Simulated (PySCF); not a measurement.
From one molecule to another.

First species: C4H6F2O2S.
SMILES: `C=C(C(F)F)S(C)(=O)=O`

Second species: C5H6FNS.
SMILES: `C(N)c1ccc(s1)F`

Levels: PBE0/pcSseg-1 for dipole moment, HOMO energy, LUMO energy and HOMO–LUMO gap; GFN2-xTB for rotational constant A and rotational constant C. Geometries: GFN2-xTB. All species are isolated and taken at one optimised geometry, non-relativistic unless stated. Electronic properties by PySCF.

The conformers computed, where there is a choice (atom-mapped SMILES and torsion angles):
- `[CH2:1]=[C:2]([CH:3]([F:4])[F:5])[S:6]([CH3:7])(=[O:8])=[O:9]`: C1–C2–C3–F4 1°, C1–C2–S6–C7 101°
- `[NH2:1][CH2:2][c:3]1[cH:4][cH:5][c:6]([F:7])[s:8]1`: N1–C2–C3–C4 94°, H–N1–C2–C3 61°, H–N1–C2–C3 -58°

Values for the first species:

- Dipole moment: 2.99 D
- HOMO energy: -8.68 eV
- LUMO energy: -1.62 eV
- HOMO–LUMO gap: 7.06 eV
- Rotational constant A: 2.318 GHz
- Rotational constant C: 0.914 GHz

Task: Estimate the same properties for the second species, and the change in each.

Result: 
```tsv
property	first	second	second less first
dipole moment	2.99 D	1.17 D	-1.82 D
HOMO energy	-8.68 eV	-6.52 eV	+2.16 eV
LUMO energy	-1.62 eV	-0.50 eV	+1.12 eV
HOMO–LUMO gap	7.06 eV	6.02 eV	-1.04 eV
rotational constant A	2.318 GHz	4.092 GHz	+1.774 GHz
rotational constant C	0.914 GHz	0.951 GHz	+0.037 GHz
```

On the first: The dipole matches unit charges of opposite sign 0.62 Å apart (1 e·Å = 4.8032 D). A dipole of 2.99 D is allowed in C1, and pure rotational transitions are dipole-allowed.

On the second: A dipole of 1.17 D is allowed in C1, and pure rotational transitions are dipole-allowed. The dipole matches unit charges of opposite sign 0.24 Å apart (1 e·Å = 4.8032 D).

Of two timed runs behind this (PBE0/pcSseg-1 NMR shielding; inputs of 14 to 15 atoms), the shorter needed 21 s of wall time and the longer 51 s, on one thread of Arm Neoverse N1 or Arm Neoverse V1. The hosts were shared with other jobs, which can slow a run.
